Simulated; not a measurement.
F$_{5}$Si$_{2}$, charge +1, singlet, geometry from GFN2-xTB (a state made from the parent by changing its charge); CCSD(T)/STO-3G.

The input:
Input:
```yaml
crystal:
  periodic: [false, false, false]
  atoms:
    - {symbol: F, position_ang: [2.04944693, -1.47235816, 0.08534643]}
    - {symbol: Si, position_ang: [1.23879677, -0.14197711, 0.01205222]}
    - {symbol: F, position_ang: [2.31472803, 0.98550647, -0.04243989]}
    - {symbol: Si, position_ang: [-1.08574000, 0.11710819, -0.00831115]}
    - {symbol: F, position_ang: [-1.60082631, -0.31880418, 1.39506851]}
    - {symbol: F, position_ang: [-1.37063872, 1.62311147, -0.28422639]}
    - {symbol: F, position_ang: [-1.63079822, -0.77877064, -1.15956810]}
basis:
  gaussian:
    orbitals: STO-3G
total_charge: 1
magnetization: {spin_polarized: false}
correlation: {method: ccsd_t, electrons: outside_noble_gas}
accuracy: high
```

It wrote (shortened):

```
Functional definition: HF
899 factors; integrals over basis functions are off by at most 4.9e-8 eV
mean field evaluation 1: about -28870.5408 eV, gradient 4.4e1 eV
mean field evaluation 2: about -28870.6422 eV, gradient 4.4e1 eV
mean field evaluation 4: about -28879.3890 eV, gradient 2.4e0 eV
mean field evaluation 8: about -28879.4251 eV, gradient 4.4e-2 eV
mean field evaluation 16: about -28878.5154 eV, gradient 1.4e1 eV
mean field -28879.42507521 eV, -1061.2992963366 hartree, gradient 1.8e-8 eV, S^2 0.000000; 0 other end points of the search recorded, 0 dependent functions left out
15 core orbitals not correlated
reference -28879.42507521 eV, -1061.2992963366 hartree; 21, 21 occupied and 7, 7 virtual orbitals, 899 factors
second order -4.52027999 eV of doubles, -0.00000000 eV of singles
cycle   1  -4.62082355 eV  change   -1.0e-1 eV  update   1.5e-1
cycle   2  -5.08601910 eV  change   -4.7e-1 eV  update   4.5e-2
cycle   3  -5.16809273 eV  change   -8.2e-2 eV  update   2.6e-2
cycle   4  -5.16974718 eV  change   -1.7e-3 eV  update   5.6e-3
cycle   5  -5.16888147 eV  change    8.7e-4 eV  update   2.6e-3
cycle   6  -5.16897207 eV  change   -9.1e-5 eV  update   8.2e-4
cycle   7  -5.16893514 eV  change    3.7e-5 eV  update   3.1e-4
cycle   8  -5.16882256 eV  change    1.1e-4 eV  update   8.8e-5
cycle   9  -5.16878710 eV  change    3.5e-5 eV  update   3.8e-5
cycle  10  -5.16880800 eV  change   -2.1e-5 eV  update   1.3e-5
cycle  11  -5.16881197 eV  change   -4.0e-6 eV  update   4.9e-6
cycle  12  -5.16881455 eV  change   -2.6e-6 eV  update   2.0e-6
cycle  13  -5.16881348 eV  change    1.1e-6 eV  update   8.1e-7
cycle  14  -5.16881273 eV  change    7.6e-7 eV  update   3.2e-7
cycle  15  -5.16881266 eV  change    6.7e-8 eV  update   1.2e-7
cycle  16  -5.16881269 eV  change   -2.8e-8 eV  update   4.6e-8
cycle  17  -5.16881181 eV  change    8.8e-7 eV  update   1.4e-7
cycle  18  -5.16881170 eV  change    1.1e-7 eV  update   4.8e-8
cycle  19  -5.16881165 eV  change    4.7e-8 eV  update   2.2e-8
cycle  20  -5.16881165 eV  change    7.4e-9 eV  update   8.6e-9
cycle  21  -5.16881165 eV  change   -3.1e-9 eV  update   3.8e-9
cycle  22  -5.16881165 eV  change   -1.7e-9 eV  update   1.7e-9
perturbative correction -0.52429460 eV, -0.0192674713 hartree
Total energy: -28885.11818147 eV, -1061.5085141326 hartree
```
